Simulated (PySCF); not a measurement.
B3LYP has the VWN-RPA correlation part, as in Gaussian. Delta-SCF ions had no search for a lower state. 

Z-matrix (Å, degrees):
```
C
O 1 1.3861
O 1 1.3861 2 112.68
O 1 1.3861 2 107.89 3 -119.00
O 1 1.3861 2 107.89 4 -122.00
C 5 1.4175 1 116.09 2 -175.68
H 6 1.0986 5 106.56 1 -171.26
H 6 1.1010 7 109.71 5 120.59
H 6 1.1026 7 109.36 8 119.21
C 4 1.4175 1 116.09 2 -53.68
H 10 1.0986 4 106.56 1 -171.26
H 10 1.1010 11 109.71 4 120.59
H 10 1.1026 11 109.36 12 119.21
C 2 1.4175 1 116.09 3 -65.32
H 14 1.0986 2 106.56 1 171.26
H 14 1.1010 15 109.71 2 -120.59
H 14 1.1026 15 109.36 16 -119.21
C 3 1.4175 1 116.09 2 -65.32
H 18 1.0986 3 106.56 1 171.26
H 18 1.1010 19 109.71 3 -120.59
H 18 1.1026 19 109.36 20 -119.21
```
Charge 0, spin multiplicity 1.

Task: Estimate the HOMO, dipole moment and vertical ionisation energy (Delta-SCF) that B3LYP-D3(BJ)/def2-TZVP // B3LYP-D3(BJ)/def2-SVP in PySCF returns for this input.

Result: 
```json
{
  "HOMO": "-7.71 eV",
  "dipole_moment": "0.00 D",
  "vertical ionisation energy (Delta-SCF)": "9.71 eV"
}
```
